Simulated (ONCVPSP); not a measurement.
Am (Z = 95): excitation energies, all-electron against ONCV

```
Element                 : americium
Generator               : ONCVPSP 4.0.1
Type                    : optimised norm-conserving Vanderbilt (ONCV)
Functional              : PBE
Relativity              : scalar-relativistic
Frozen core             : [Xe] 4f14 5d10
Valence charge          : 17
Reference configuration : 5f7 6s2 6p6 6d1 7s1
Partial waves           : 6s+7s: rc 2.25 bohr, ncon 4, nbas 8, qcut 6.1 1/bohr, 2 projectors; 6p: rc 2.30 bohr, ncon 3, nbas 7, qcut 5.6 1/bohr, 2 projectors, debl 3.9 Ha; 6d: rc 3.65 bohr, ncon 4, nbas 9, qcut 3.4 1/bohr, 2 projectors, debl 0.4 Ha; 5f: rc 1.10 bohr, ncon 4, nbas 9, qcut 11 1/bohr, 1 projector
Local potential         : polynomial inside 0.85 bohr (lpopt 5, dvloc0 0 Ha)
Core correction         : none
```

Energies are relative to the spin-unpolarised reference configuration 5f7 6s2 6p6 6d1 7s1; without spin polarisation the order of configurations can differ from experiment. Not all tests gave a result: 1 of 4 tests not solved or not reliable.

```
valence configuration  charge  ΔE all-electron (eV)  error AE − PS (meV)
  5f7 6s2 6p6 6d0 7s2       0                -2.718                 +3.2
  5f7 6s2 6p6 6d0 7s1      +1                 3.675                 -1.0
  5f8 6s2 6p6 6d0 7s0      +1                 5.288                  -65
```

Note: ghosts flagged at negative energy: s at -632.9 eV, p at -248.5 eV, d at -183.1 eV; GHOST(+) flagged for s at 78.2 eV. A true bound ghost makes a file unfit for plane-wave use.

Timing: the ONCVPSP run behind this took 7.4 s of wall time on one thread (processor not recorded).
